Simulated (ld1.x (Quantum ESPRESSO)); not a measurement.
## BP86 ultrasoft dataset for Ir (Z = 77), scalar-relativistic all-electron reference.

ld1.x (Quantum ESPRESSO) 7.5 input, shortened:

```
&input
   title='Ir', zed=77., rel=1, dft='BP', iswitch=3,
   config='[Xe] 4f14 5d7 6s2 6p0'
 /
 &inputp
   pseudotype=3, tm=.true., lloc=-1, rcloc=2.15,
   nlcc=.true., rcore=1.75,
   which_augfun='PSQ', rmatch_augfun_nc=.true.
 /
6
6S  1  0   2.00   0.00  2.55  2.75  0.0
6S  1  0   0.00   0.20  2.55  2.75  0.0
6P  2  1   0.00   0.00  2.20  2.85  0.0
6P  2  1   0.00   4.80  2.20  2.85  0.0
5D  3  2   7.00   0.00  1.75  2.25  0.0
5D  3  2   0.00   1.35  1.75  2.25  0.0
 &test
   configts(1)='5d7 6s2 6p0'
 /
```

All-electron outer shells of the reference configuration (BP86, scalar-relativistic, ld1.x):

```
shell  level (eV)  outermost node (bohr)  outermost maximum (bohr)
   4f      -62.36                      –                      0.39
   5p      -54.84                   0.54                      1.01
   5d       -7.28                   0.59                      1.31
   6s       -6.50                   1.17                      2.38
   6p       -1.29                   1.39                      3.43
```

(1) Is a potential produced?

Answers

(1) No. ld1.x (Quantum ESPRESSO) 7.5 stopped with "chargeps: negative rho": the spherical valence density built from the smooth waves and the augmentation charge turned negative at some radius.

The calculation behind this lasted 0.14 s of wall time on one thread (processor not recorded).
